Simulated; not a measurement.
Md, configuration [Rn] 5f13 7s2 (the NIST ground configuration).

Calculated with a radial shooting solver on a logarithmic mesh with Libxc functionals: scalar-relativistic Kohn-Sham, PBE, spin-polarised, spherical densities, finite nucleus; open shells are filled with parallel spins first (spin-orbit coupling, left out, can overturn this in heavy ions); Fermi nuclear charge, rms radius 5.89 fm (estimated from 0.836 A^(1/3) + 0.57 fm); hard spherical wall at 6 bohr.

Energy parts (hartree):
part                       energy
total                 -35608.3344
kinetic                43750.4444
electron-nucleus      -91889.1333
Hartree                13091.3382
exchange-correlation    -560.9837

Orbitals (lengths in bohr, moments of r in powers of bohr):
| orbital | occ. | eigenvalue (hartree) | <1/r> |
|---|---|---|---|
| 1s up | 1 | -5373.037 | 146.7 |
| 1s down | 1 | -5373.037 | 146.7 |
| 2s up | 1 | -1042.490 | 34.66 |
| 2s down | 1 | -1042.490 | 34.66 |
| 2p up | 3 | -834.0325 | 27.27 |
| 2p down | 3 | -834.0322 | 27.27 |
| 3s up | 1 | -270.7074 | 12.64 |
| 3s down | 1 | -270.7020 | 12.64 |
| 3p up | 3 | -214.0402 | 10.60 |
| 3p down | 3 | -214.0344 | 10.60 |
| 3d up | 5 | -171.7819 | 9.712 |
| 3d down | 5 | -171.7773 | 9.713 |
| 4s up | 1 | -72.43832 | 5.542 |
| 4s down | 1 | -72.43491 | 5.542 |
| 4p up | 3 | -54.00059 | 4.740 |
| 4p down | 3 | -53.99780 | 4.740 |
| 4d up | 5 | -37.89596 | 4.273 |
| 4d down | 5 | -37.89280 | 4.273 |
| 4f up | 7 | -21.71487 | 3.933 |
| 4f down | 7 | -21.70975 | 3.933 |
| 5s up | 1 | -16.61133 | 2.571 |
| 5s down | 1 | -16.59559 | 2.572 |
| 5p up | 3 | -10.68381 | 2.176 |
| 5p down | 3 | -10.66389 | 2.177 |
| 5d up | 5 | -5.14719 | 1.829 |
| 5d down | 5 | -5.12447 | 1.830 |
| 5f up | 7 | -0.14368 | 1.245 |
| 5f down | 6 | -0.12263 | 1.240 |
| 6s up | 1 | -2.20972 | 1.082 |
| 6s down | 1 | -2.19073 | 1.081 |
| 6p up | 3 | -0.87060 | 0.8137 |
| 6p down | 3 | -0.85794 | 0.8107 |
| 6d up | 0 | 0.07061 | 0.4392 |
| 6d down | 0 | 0.07390 | 0.4361 |
| 6f up | 0 | 0.47550 | 0.3087 |
| 6f down | 0 | 0.47645 | 0.3104 |
| 7s up | 1 | -0.07309 | 0.3776 |
| 7s down | 1 | -0.07123 | 0.3768 |
| 7p up | 0 | 0.14650 | 0.3368 |
| 7p down | 0 | 0.14805 | 0.3369 |

The highest occupied level is 7s down at -1.938 eV. The density falls to 0.001 e/bohr^3 at r = 4.70 bohr. The pressure on the wall is 5.33 GPa. Summed over all electrons, <r^2> = 75.60 bohr^2, which gives a Langevin (diamagnetic) susceptibility term of -59.9 x 10^-6 cm^3/mol.

Timing: the calculation behind this took 0.29 s on one thread (processor not recorded).
